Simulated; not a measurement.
A set of 12 reactions (ligand exchange), with CCSD(T)/CBS values in kJ/mol:

```csv
reaction,ΔE
`CC[O][Ga]([CH3])[F]` + CH₃SH → `C[S][Ga]([CH3])[F]` + `CCO`,-21.1
`C[SiH](F)[SiH2]F` + `BO` → `BO[SiH](C)F` + `F[SiH3]`,-128.8
`C#CS[SiH3]` + `[CH3][AlH][OH]` → `[CH3][AlH][O][SiH3]` + `C#CS`,-47.7
`[CH3][AlH][S][GeH3]` + H₂S → `[SH][GeH3]` + `[CH3][AlH][SH]`,7.7
`F[SiH2]O[SiH2]Cl` + `CN[SiH3]` → `CN([SiH3])[SiH2]Cl` + `O[SiH2]F`,42.8
`O[CH]([SiH3])[GeH3]` + `[CH3][AlH][SH]` → `[CH3][AlH][S][SiH3]` + `O[CH2][GeH3]`,-71.3
`O=C(O)O[SiH3]` + `[NH2][Sc]([OH])[O][SiH3]` → `[NH2][Sc]([O][SiH3])[O][SiH3]` + `O=C(O)O`,-31.2
`C[CH](C)[In]([NH2])[NH2]` + NH₃ → `[NH2][In]([NH2])[NH2]` + `CCC`,-33.1
`O[SiH](S)Cl` + CH₃OH → `CO[SiH](O)S` + HCl,-6.7
`C[Se]C(C)=O` + PH₃ → `C[Se]P` + `CC=O`,-19.5
`[CH3][GaH][SiH2]S` + NH₃ → `[CH3][GaH][NH2]` + `[SiH3]S`,-41.1
`N[SiH2]C(F)[TeH]` + `BNC` → `BN(C)[SiH2]N` + `FC[TeH]`,-47.2
```

Program: an electronic-structure code. Geometries: PBE0-D4/def2-TZVP. ΔE: electronic, gas phase. CBS: MP2 limit from def2 TZ/QZ plus the TZ coupled-cluster correction, frozen cores. This one scheme is used for every species. DFT in def2-TZVPP. B3LYP here is the variant with VWN-RPA as its local correlation; programs differ in this. Elements past krypton have def2 core potentials. For Ga, Ge, In, Sc, Se, Te outer-core shells are correlated without core-valence functions, which leaves a few kJ/mol of doubt a bond. Scalar relativity is left out up to krypton. One conformer a species, not always the lowest. Close contacts that the SMILES don't draw, and that count in the energies: S···Ga 2.84 Å in `[CH3][GaH][SiH2]S`.

(1) Give the mean, mean absolute and largest difference (level minus CCSD(T)/CBS, kJ/mol) for: r2SCAN-D4, PBE0-D4, B3LYP-D4, ωB97X-V, ωB97M-V, PBE, r2SCAN, HF/def2-TZVPP, MP2/def2-TZVPP, SCS-MP2/def2-TZVPP, SCS-MP2/def2-QZVPP, HF/CBS(def2), MP2/CBS(def2), CCSD/CBS(def2). (An estimate is asked.)

The largest T1 diagnostic in the set is 0.015, for `[NH2][Sc]([OH])[O][SiH3]` (customary mark 0.02).

CCSD(T)/CBS is a level of theory with its own doubt, and the functionals carry their triple-zeta basis error, so these figures describe this set and don't rank the functionals.

## Answers

(1) The program gave:
```csv
level,mean,mean absolute,largest
r2SCAN-D4,2.2,3.8,11.3
PBE0-D4,3.5,6.2,19.7
B3LYP-D4,0.9,2.3,5.3
ωB97X-V,0.0,2.5,-6.0
ωB97M-V,-0.1,1.3,3.1
PBE,6.0,9.1,29.4
r2SCAN,1.9,4.0,10.4
HF/def2-TZVPP,-11.3,15.8,-29.2
MP2/def2-TZVPP,-0.8,3.3,-8.4
SCS-MP2/def2-TZVPP,-2.7,4.4,-10.5
SCS-MP2/def2-QZVPP,-2.8,4.0,-11.2
HF/CBS(def2),-11.9,17.0,-31.6
MP2/CBS(def2),-0.5,2.9,-7.2
CCSD/CBS(def2),-1.8,2.6,-5.1
```

Wall-clock times of runs on species here (2 to 17 atoms): PBE0-D4/def2-TZVPP single point (46 runs), 0.2 to 16 s each on 2 to 4 threads, plus one NVIDIA H100 GPU for 4 of the runs; B97M-V/def2-TZVPP single point (37 runs), 0.55 to 39 s each on 2 to 4 threads, plus one NVIDIA H100 GPU for 3 of the runs; MP2/def2-QZVPP single point (35 runs), 4.1 to 49 s each on 2 to 4 threads, plus one NVIDIA H100 GPU for 5 of the runs; PBE0-D4/def2-TZVP vibrational analysis (36 runs), 1.5 s to 3.6 min each on 2 to 4 threads, plus one NVIDIA H100 GPU for 2 of the runs. They ran on various AMD EPYC, Arm Neoverse and Intel Xeon processors (where recorded). Some hosts and some GPUs were shared, so the times are rough. The program was a development build.
